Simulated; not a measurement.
Consider the redistribution: `FC(F)(F)C1=CC(C(F)(F)F)=[O+][Zn-]([Cl])[O]1` + `CB[SiH2]SC` → `[CH3][Zn-]1[O]C(C(F)(F)F)=CC(C(F)(F)F)=[O+]1` + `CS[SiH2]BCl`.

Gas-phase electronic energies from the program, PBE0-D4/def2-TZVP geometries. CCSD(T)/CBS adds triple-zeta CCSD(T) − MP2 to the extrapolated MP2 energy (def2 sets, frozen cores). DFT in def2-TZVPP. B3LYP here is the variant with VWN-RPA as its local correlation; programs differ in this. Scalar relativity is left out up to krypton. One conformer a species, not always the lowest.

**Question.** Is it downhill or uphill in electronic energy at CCSD(T)/CBS, and by how much? (Estimate.)

**Answer.** Computed: Uphill: ΔE = +54.9 kJ/mol.

**Question.** What do these levels give: r2SCAN-D4, B3LYP-D4, ωB97M-V, B2PLYP, MP2/def2-TZVPP, SCS-MP2/def2-TZVPP? (An estimate is asked.)

**Answer.** The program gave: r2SCAN-D4 49.8, B3LYP-D4 47.9, ωB97M-V 49.3, B2PLYP 48.2, MP2/def2-TZVPP 41.8, SCS-MP2/def2-TZVPP 47.4 kJ/mol.

Largest T1 diagnostic among the species: 0.015.

From PBE to PBE0 (25 % exact exchange), in def2-TZVPP and without D4, ΔE moves by +13.1 kJ/mol. In def2-TZVPP, CCSD(T) changes the Hartree–Fock value by −41.5 kJ/mol (the triples alone add −6.6 kJ/mol) and MP2 by −47.4 kJ/mol.

Wall times of runs on species here (11 to 19 atoms): B97M-V/def2-TZVPP single point (3 runs), 2.6 to 11 s each on 4 to 11 threads, plus one NVIDIA H100 GPU for 2 of the runs; CCSD(T)/def2-TZVPP single point (2 runs), 3 to 7.3 min each on 4 threads. They ran on AMD EPYC 7R13 or Arm Neoverse V1 (where recorded). Some hosts were shared, so the times are rough. The program was a development build.
